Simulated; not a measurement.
Reactions of C2H5BF2, SMILES `CC(F)BF`.

Isolated molecules relaxed with PBE0-D4/def2-TZVP; ΔE leaves out vibrations. CBS: MP2 limit from def2 TZ/QZ plus the TZ coupled-cluster correction, frozen cores. This one scheme is used for every species. DFT in def2-TZVPP. For Br, Ga, Se outer-core shells are correlated without core-valence functions, which leaves a few kJ/mol of doubt a bond. Scalar relativity is left out up to krypton. Each species was taken in one conformer, which may not be the lowest.

| reaction | HF/CBS(def2) (kJ/mol) | r2SCAN-D4 (kJ/mol) | PBE0-D4 (kJ/mol) | CCSD(T)/CBS(def2) (kJ/mol) |
| --- | --- | --- | --- | --- |
| `CC(F)BF` + `OCS` → `FBOCS` + `CCF` | -172 | -166 | -161 | -162 |
| `CC(F)BF` + H₂O → `CC(O)F` + `BF` | 16 | 28 | 31 | 34 |
| `CC(F)BF` + `CC[SeH]` → `CC[Se]BF` + `CCF` | -74 | -89 | -87 | -86 |
| `CC(F)BF` + `B[SiH2]O` → `B[SiH2]OBF` + `CCF` | -177 | -161 | -158 | -161 |
| `CC(F)BF` + H₂Se → `FB[SeH]` + `CCF` | -73 | -82 | -80 | -80 |
| `CC(F)BF` + `CN[SiH3]` → `FBN[SiH3]` + `CC(C)F` | -199 | -201 | -195 | -201 |
| `CC(F)BF` + `[F][GaH][Br]` → `BC(C)F` + `[F][Ga]([F])[Br]` | 77 | 84 | 86 | 82 |
| `CC(F)BF` + `N#CCCO` → `COCCC#N` + `FBCF` | 51 | 54 | 54 | 57 |
| `CC(F)BF` + `Cc1cccs1` → `CBC(C)F` + `Fc1cccs1` | 208 | 191 | 192 | 205 |
| `CC(F)BF` + `N[SiH2]N` → `C[SiH](N)N` + `FBCF` | -29 | -38 | -37 | -35 |

Largest T1 diagnostic: 0.013, for `BF`.

Wall times of runs on species here (3 to 13 atoms): PBE0-D4/def2-TZVPP single point (27 runs), 0.2 to 10 s each; PBE0-D4/def2-TZVP vibrational analysis (23 runs), 0.8 s to 5.4 min each. They ran on 2 to 4 threads of various AMD EPYC, Arm Neoverse and Intel Xeon processors (where recorded). Some hosts were shared, and the program was a development build.
